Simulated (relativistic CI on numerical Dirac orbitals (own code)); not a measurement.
Level scheme of Mc II

Method of calculation: Dirac-Coulomb-Breit CI, KLI orbitals optimised for each configuration, a model potential for QED, valence Slater integrals scaled by 0.85, P86 correlation energy added to each configuration (own radial code, finite nucleus).

Configurations in the expansion (outside the closed core [Rn] 5f14 6d10): 7s²7p², 7s²7p7d, 7s²7p8s, 7s7p³, 7s²7d², 7s²7p8p, 7s²7p9s, 7s²7p8d, 7s²7p9p, 7s²6f², 7s²7p6f, 7s²7p7f, 7s²7p5g, 7s²7p9d, 7s²7p8f, 7s²7p9f. Levels of other configurations are missing.

The lowest level is 7s²7p² ³P0, with 72 % of that term; Hund's rules for 7s²7p² give ³P with J = 0, in agreement.

```tsv
No.	Configuration	Term	J	E (cm⁻¹)	%	Next component (%)
1	7s²7p²	³P	0	0.0	72	27 ¹S
2	7s²7p²	³P	1	44868.0	100	
3	7s²7p²	¹D	2	48554.9	61	38 ³P
4	7s²7p8s	³P°	0	83372.4	100	
5	7s²7p8s	³P°	1	83771.7	68	31 ¹P°
6	7s²7p8p	³D	1	98523.5	74	23 ¹P
7	7s²7p7d	³F°	2	100267.7	69	25 ¹D°
8	7s²7p8p	³P	0	100968.0	68	31 ¹S
9	7s²7p²	³P	2	101150.2	61	37 ¹D
10	7s²7p7d	³P°	2	101777.2	41	37 ³D°
11	7s²7p7d	³D°	1	102462.1	52	30 ¹P°
12	7s²7p7d	³F°	3	102940.4	48	29 ¹F°
13	7s²7p8p	³P	1	106792.0	50	29 ³S
14	7s²7p8p	³D	2	107264.3	51	31 ¹D
15	7s²7p²	¹S	0	110239.9	72	27 ³P
16	7s²7p9s	³P°	0	116572.2	100	
17	7s²7p9s	³P°	1	116699.0	67	33 ¹P°
```

Energies count from the lowest computed level; ° marks odd parity.

The mean weight of the leading LS term, summed over parents, in these 17 levels is 68 %, and that of the leading jj configuration (from the same eigenvectors) 99 %, so jj coupling describes them better and the LS labels are nominal.

For a near-neutral ion this model can misplace configurations by up to about 10,000 cm⁻¹ (more where the count of f electrons changes) and terms by 10 to 25 % of their spread. Rates follow the energies as ν³ (E1, M1) or ν⁵ (E2), so they and the lifetimes can be off by large factors. The fine structure of a lone outer electron comes out too small, for d and f at times inverted, and misplaced configurations move strength between like terms.

LS names give the leading component of a level, which can be under half, so a name can repeat, a term be missing and a line seem to break the LS rules.

Timing: the calculation behind this took 5.6 s (wall time) on one thread (processor not recorded).
